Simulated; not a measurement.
Species: C₁₀H₇Cl, SMILES `Clc1cccc2ccccc12` (charge 0, multiplicity 1).

Give a relaxed geometry from PBE0-D4/def2-SVP.

The end point of this relaxation (the molecule is rigid and planar; the atoms follow the SMILES, hydrogens last).
Bonds (Å): Cl1–C2 1.735, C2–C3 1.375, C2–C11 1.424, C3–C4 1.411, C3–H12 1.091, C4–C5 1.374, C4–H13 1.092, C5–C6 1.418, C5–H14 1.093, C6–C7 1.419, C6–C11 1.431, C7–C8 1.374, C7–H15 1.093, C8–C9 1.413, C8–H16 1.093, C9–C10 1.375, C9–H17 1.092, C10–C11 1.417, C10–H18 1.091. Angles (°): Cl1–C2–C3 118.7, Cl1–C2–C11 119.5, C3–C2–C11 121.7, C2–C3–C4 119.9, C2–C3–H12 119.5, C4–C3–H12 120.6, C3–C4–C5 120.5, C3–C4–H13 119.1, C5–C4–H13 120.4, C4–C5–C6 120.6, C4–C5–H14 120.6, C6–C5–H14 118.8, C5–C6–C7 121.6, C5–C6–C11 119.7, C7–C6–C11 118.7, C6–C7–C8 121.0, C6–C7–H15 118.5, C8–C7–H15 120.5, C7–C8–C9 120.1, C7–C8–H16 120.1, C9–C8–H16 119.8, C8–C9–C10 120.5, C8–C9–H17 119.7, C10–C9–H17 119.8, C9–C10–C11 120.7, C9–C10–H18 120.7, C11–C10–H18 118.7, C2–C11–C6 117.6, C2–C11–C10 123.4, C6–C11–C10 119.1.
